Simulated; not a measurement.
Charge is removed step by step from the 4s1/2 level of the rutherfordium ion Rf+, starting from [Rn] 5f14 6d1 7s2. Method: Dirac Kohn-Sham, PBE, spin-unpolarised, spherical densities, finite nucleus; open shells fill j = l - 1/2 first; Fermi nuclear charge, rms radius 5.95 fm (estimated from 0.836 A^(1/3) + 0.57 fm); computed with a radial shooting solver on a logarithmic mesh with Libxc functionals.

removed (e)  E - E(0) (eV)  eigenvalue (eV)  E minus straight line (eV)
0                    0.000          -2207.5                       0.000
0.1                 220.97          -2211.9                      -2.041
0.2                 442.39          -2216.4                      -3.636
0.3                 664.25          -2220.9                      -4.781
0.4                 886.57          -2225.4                      -5.474
0.5                 1109.3          -2230.0                      -5.712
0.6                 1332.6          -2234.6                      -5.493
0.7                 1556.3          -2239.2                      -4.814
0.8                 1780.4          -2243.8                      -3.674
0.9                 2005.0          -2248.5                      -2.070
1                   2230.1          -2253.1                       0.000

Removing the whole electron costs 2230.1 eV by Delta-SCF, against 2207.5 eV from minus the eigenvalue at the starting occupation. Slater's transition state (half an electron removed) gives 2230.0 eV. Integrating minus the eigenvalue over the occupation (Janak's theorem) gives 2230.1 eV. The mean slope of the eigenvalue, de/dn, is 45.7 eV per electron.

Time and hardware: 11 timed runs behind this took 0.2 to 0.22 s of wall time each (median 0.21 s), on one thread of Intel Xeon Platinum 8375C. The hosts were shared with other jobs.
